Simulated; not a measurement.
Ta I, configuration [Xe] 4f14 5d3 6s2. Calculated with a radial shooting solver on a logarithmic mesh with Libxc functionals: scalar-relativistic Kohn-Sham, PBEsol, spin-polarised, spherical densities, point nucleus; open shells are filled with parallel spins first (spin-orbit coupling, left out, can overturn this in heavy ions).

Unscreened Slater integrals over Kohn-Sham orbitals (cm^-1). They are taken over the spin-up orbitals.

integral    value
F0(5d,5d)   90924
F2(5d,5d)   45000
F4(5d,5d)   28967
F0(5d,6s)   70379
G2(5d,6s)   22516
F0(5d,4f)  121530
F2(5d,4f)   25268
F4(5d,4f)   11567
G1(5d,4f)   10246
G3(5d,4f)  8477.9
G5(5d,4f)  6493.5
F0(5d,5p)  110830
F2(5d,5p)   49727
G1(5d,5p)   56660
G3(5d,5p)   34530
F0(6s,6s)   61527
F0(6s,4f)   81071
G3(6s,4f)  2307.3
F0(6s,5p)   77167
G1(6s,5p)  5698.3
F0(4f,4f)  317380
F2(4f,4f)  151610
F4(4f,4f)   95284
F6(4f,4f)   68597
F0(4f,5p)  186030
F2(4f,5p)   59762
G2(4f,5p)   27852
G4(4f,5p)   22037
F0(5p,5p)  152270
F2(5p,5p)   81775

Derived for the open shells (J is the average intra-shell exchange parameter used in DFT+U). 5d: Racah B = F2/49 - 5 F4/441 = 589.9 cm^-1, C = 35 F4/441 = 2299 cm^-1, C/B = 3.90, F4/F2 = 0.644, J = (F2 + F4)/14 = 5283 cm^-1.

The run behind this took 0.32 s of wall time on one thread (processor not recorded).
